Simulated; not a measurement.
Neutral technetium, configuration [Kr] 4d5 5s2.

Method: Dirac Kohn-Sham, PBE, spin-unpolarised, spherical densities, finite nucleus; open shells fill j = l - 1/2 first; Fermi nuclear charge, rms radius 4.4112 fm; computed with a radial shooting solver on a logarithmic mesh with Libxc functionals.

Energy parts (eV):
part                       energy
total                 -116634.183
kinetic                121152.150
electron-nucleus      -281846.135
Hartree                 47555.477
exchange-correlation    -3495.675

Orbitals (lengths in bohr, moments of r in powers of bohr; <r^-3> diverges for s and p1/2):
1s1/2: occ. 2; eigenvalue (eV) -20857.33; <r> 0.03428; small-component weight 2.46e-02
2s1/2: occ. 2; eigenvalue (eV) -2974.987; <r> 0.1493; small-component weight 5.07e-03
2p1/2: occ. 2; eigenvalue (eV) -2743.286; <r> 0.1271; small-component weight 5.08e-03
2p3/2: occ. 4; eigenvalue (eV) -2625.034; <r^-3> 2593; <r> 0.1318; small-component weight 4.91e-03
3s1/2: occ. 2; eigenvalue (eV) -518.1181; <r> 0.4152; small-component weight 1.37e-03
3p1/2: occ. 2; eigenvalue (eV) -429.0730; <r> 0.4090; small-component weight 1.31e-03
3p3/2: occ. 4; eigenvalue (eV) -409.2992; <r^-3> 439.8; <r> 0.4196; small-component weight 1.27e-03
3d3/2: occ. 4; eigenvalue (eV) -251.8046; <r^-3> 64.95; <r> 0.3970; small-component weight 1.15e-03
3d5/2: occ. 6; eigenvalue (eV) -248.0038; <r^-3> 61.77; <r> 0.4005; small-component weight 1.14e-03
4s1/2: occ. 2; eigenvalue (eV) -73.2199; <r> 1.058; small-component weight 3.19e-04
4p1/2: occ. 2; eigenvalue (eV) -47.2315; <r> 1.152; small-component weight 2.70e-04
4p3/2: occ. 4; eigenvalue (eV) -44.2871; <r^-3> 65.55; <r> 1.183; small-component weight 2.59e-04
4d3/2: occ. 4; eigenvalue (eV) -6.7634; <r^-3> 5.027; <r> 1.714; small-component weight 1.36e-04
4d5/2: occ. 1; eigenvalue (eV) -6.4788; <r^-3> 4.722; <r> 1.737; small-component weight 1.33e-04
5s1/2: occ. 2; eigenvalue (eV) -5.0269; <r> 3.305; small-component weight 3.52e-05
5p1/2: occ. 0; eigenvalue (eV) -1.4854; <r> 4.672; small-component weight 1.69e-05
5p3/2: occ. 0; eigenvalue (eV) -1.3539; <r^-3> 2.893; <r> 4.839; small-component weight 1.57e-05

The highest occupied level is 5s1/2 at -5.027 eV. For comparison, the ionisation energy in NIST's Atomic Spectra Database is 7.119 eV (measured). In exact Kohn-Sham theory the highest level is minus the ionisation energy, but local and semilocal functionals leave it too shallow, through self-interaction and a potential that decays too fast; potentials with the right tail come closer. The density falls to 0.001 e/bohr^3 at r = 4.75 bohr. Summed over all electrons, <r^2> = 59.03 bohr^2, which gives a Langevin (diamagnetic) susceptibility term of -46.8 x 10^-6 cm^3/mol.

Beside tabulated values, note that spin-unpolarised runs miss the spin-polarisation part of the exchange energy of open shells.

Cost: the calculation behind this took 0.15 s of wall time on one thread (processor not recorded).
